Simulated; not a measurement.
The curium ion Cm35+, 61 electrons, occupied as [Kr] 4d10 4f13.5 5s1 6s0.5 (fractional occupations, a model configuration). All-electron calculation, Dirac Kohn-Sham, XLYP, spin-unpolarised, spherical densities, point nucleus; open shells fill j = l - 1/2 first. Program: a radial shooting solver on a logarithmic mesh with Libxc functionals.

Unscreened Slater integrals over Kohn-Sham orbitals (cm^-1). Large and small components are both included.

\begin{tabular}{lr}
integral & value \\ \hline
F0(6s1/2,6s1/2) & 215600 \\
F0(6s1/2,5s1/2) & 253500 \\
G0(6s1/2,5s1/2) & 18848 \\
F0(6s1/2,4f7/2) & 280530 \\
G3(6s1/2,4f7/2) & 15469 \\
F0(6s1/2,4f5/2) & 281080 \\
G3(6s1/2,4f5/2) & 15323 \\
F0(5s1/2,5s1/2) & 351910 \\
F0(5s1/2,4f7/2) & 420440 \\
G3(5s1/2,4f7/2) & 49005 \\
F0(5s1/2,4f5/2) & 421720 \\
G3(5s1/2,4f5/2) & 47928 \\
F0(4f7/2,4f7/2) & 631530 \\
F2(4f7/2,4f7/2) & 331930 \\
F4(4f7/2,4f7/2) & 215900 \\
F6(4f7/2,4f7/2) & 157730 \\
F0(4f7/2,4f5/2) & 636110 \\
F2(4f7/2,4f5/2) & 333680 \\
F4(4f7/2,4f5/2) & 216900 \\
G2(4f7/2,4f5/2) & 330030 \\
G4(4f7/2,4f5/2) & 214630 \\
G6(4f7/2,4f5/2) & 156780 \\
F0(4f5/2,4f5/2) & 640820 \\
F2(4f5/2,4f5/2) & 335620 \\
F4(4f5/2,4f5/2) & 218030 \\
\end{tabular}

The run behind this needed 0.14 s (wall time) on one thread (processor not recorded).
